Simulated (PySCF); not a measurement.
Species: `CCC[C@H]1C[BH2-][N+](C)(C)C1`. The columns A, B, C and D hold Mulliken, IAO, Hirshfeld and ESP-fitted charges (e) of one PBE0/pcSseg-1 density (PySCF), in a shuffled order. Coordinates in Å (PBE0-D3(BJ)/def2-SVP); the density's dipole moment is (-1.26, -0.41, -4.10) D.

```json
{"atom": "C1", "x": "4.769", "y": "-0.300", "z": "-0.799", "A": "-0.115", "B": "-0.407", "C": "-0.266", "D": "-0.400"}
{"atom": "C2", "x": "3.394", "y": "-0.683", "z": "-0.276", "A": "-0.063", "B": "-0.239", "C": "-0.268", "D": "+0.281"}
{"atom": "C3", "x": "2.264", "y": "0.117", "z": "-0.908", "A": "-0.066", "B": "-0.241", "C": "-0.167", "D": "-0.267"}
{"atom": "C4", "x": "0.882", "y": "-0.268", "z": "-0.394", "A": "-0.025", "B": "-0.094", "C": "-0.376", "D": "+0.171"}
{"atom": "C5", "x": "0.621", "y": "-0.009", "z": "1.100", "A": "-0.153", "B": "-0.388", "C": "-0.331", "D": "-0.161"}
{"atom": "B6", "x": "-0.965", "y": "0.364", "z": "1.247", "A": "-0.034", "B": "-0.212", "C": "+0.128", "D": "+0.025"}
{"atom": "N7", "x": "-1.474", "y": "0.271", "z": "-0.344", "A": "+0.043", "B": "-0.018", "C": "-0.687", "D": "+0.350"}
{"atom": "C8", "x": "-2.015", "y": "-1.069", "z": "-0.623", "A": "-0.047", "B": "-0.295", "C": "-0.091", "D": "-0.450"}
{"atom": "C9", "x": "-2.492", "y": "1.279", "z": "-0.659", "A": "-0.047", "B": "-0.295", "C": "-0.076", "D": "-0.497"}
{"atom": "C10", "x": "-0.222", "y": "0.499", "z": "-1.107", "A": "-0.009", "B": "-0.150", "C": "+0.063", "D": "-0.386"}
{"atom": "H11", "x": "4.986", "y": "0.764", "z": "-0.609", "A": "+0.037", "B": "+0.132", "C": "+0.110", "D": "+0.092"}
{"atom": "H12", "x": "4.845", "y": "-0.460", "z": "-1.887", "A": "+0.035", "B": "+0.129", "C": "+0.106", "D": "+0.087"}
{"atom": "H13", "x": "5.565", "y": "-0.890", "z": "-0.321", "A": "+0.040", "B": "+0.138", "C": "+0.117", "D": "+0.094"}
{"atom": "H14", "x": "3.215", "y": "-1.759", "z": "-0.451", "A": "+0.033", "B": "+0.122", "C": "+0.110", "D": "-0.037"}
{"atom": "H15", "x": "3.361", "y": "-0.548", "z": "0.818", "A": "+0.038", "B": "+0.133", "C": "+0.130", "D": "-0.037"}
{"atom": "H16", "x": "2.305", "y": "-0.008", "z": "-2.007", "A": "+0.029", "B": "+0.114", "C": "+0.105", "D": "+0.065"}
{"atom": "H17", "x": "2.429", "y": "1.194", "z": "-0.717", "A": "+0.032", "B": "+0.118", "C": "+0.108", "D": "+0.068"}
{"atom": "H18", "x": "0.745", "y": "-1.344", "z": "-0.610", "A": "+0.028", "B": "+0.111", "C": "+0.115", "D": "+0.011"}
{"atom": "H19", "x": "0.937", "y": "-0.869", "z": "1.711", "A": "+0.024", "B": "+0.127", "C": "+0.114", "D": "+0.012"}
{"atom": "H20", "x": "1.242", "y": "0.844", "z": "1.423", "A": "+0.022", "B": "+0.121", "C": "+0.107", "D": "+0.048"}
{"atom": "H21", "x": "-1.672", "y": "-0.418", "z": "1.872", "A": "-0.105", "B": "-0.037", "C": "-0.063", "D": "-0.170"}
{"atom": "H22", "x": "-1.176", "y": "1.526", "z": "1.579", "A": "-0.106", "B": "-0.040", "C": "-0.062", "D": "-0.174"}
{"atom": "H23", "x": "-2.931", "y": "-1.210", "z": "-0.038", "A": "+0.057", "B": "+0.161", "C": "+0.145", "D": "+0.169"}
{"atom": "H24", "x": "-1.293", "y": "-1.832", "z": "-0.314", "A": "+0.059", "B": "+0.160", "C": "+0.158", "D": "+0.171"}
{"atom": "H25", "x": "-2.235", "y": "-1.180", "z": "-1.698", "A": "+0.043", "B": "+0.131", "C": "+0.114", "D": "+0.142"}
{"atom": "H26", "x": "-3.363", "y": "1.123", "z": "-0.009", "A": "+0.060", "B": "+0.159", "C": "+0.145", "D": "+0.179"}
{"atom": "H27", "x": "-2.802", "y": "1.204", "z": "-1.715", "A": "+0.044", "B": "+0.133", "C": "+0.113", "D": "+0.151"}
{"atom": "H28", "x": "-2.084", "y": "2.276", "z": "-0.458", "A": "+0.057", "B": "+0.162", "C": "+0.147", "D": "+0.184"}
{"atom": "H29", "x": "-0.009", "y": "1.578", "z": "-1.054", "A": "+0.050", "B": "+0.141", "C": "+0.130", "D": "+0.146"}
{"atom": "H30", "x": "-0.361", "y": "0.227", "z": "-2.168", "A": "+0.039", "B": "+0.125", "C": "+0.122", "D": "+0.132"}
```

Question: Which column most likely holds the ESP-fitted charges?

Answer: D. Σ q r misses the density's dipole by 0.03 D (D), 0.45 D (A), 0.72 D (B), 1.09 D (C). Charges fitted to the outside potential are the only set here that is tied to the molecule's multipoles.

Question: And the Hirshfeld charges?

Answer: A. The mean sizes are 0.051 e (A), 0.159 e (C), 0.161 e (B), 0.172 e (D), and Hirshfeld charges are commonly the smallest of these schemes.

As computed, A = Hirshfeld, B = IAO, C = Mulliken, D = ESP-fitted. Hydrogens on carbon: Hirshfeld +0.02 to +0.06, IAO +0.11 to +0.16, Mulliken +0.10 to +0.16, ESP-fitted -0.04 to +0.18 e.

The Hirshfeld scheme divides the density at each point in proportion to the densities of the neutral, spherically averaged free atoms. The Mulliken scheme counts on each atom the diagonal of the density matrix times the overlap matrix over that atom's basis functions.

Isolated species at its PBE0-D3(BJ)/def2-SVP geometry (one conformer only).

The run behind these numbers computed NMR shieldings as well. Time: 70 s of wall time (with the writing of density and orbital grids); peak memory 1.4 GiB. Hardware: Arm Neoverse V2, one thread, no GPU, shared host.
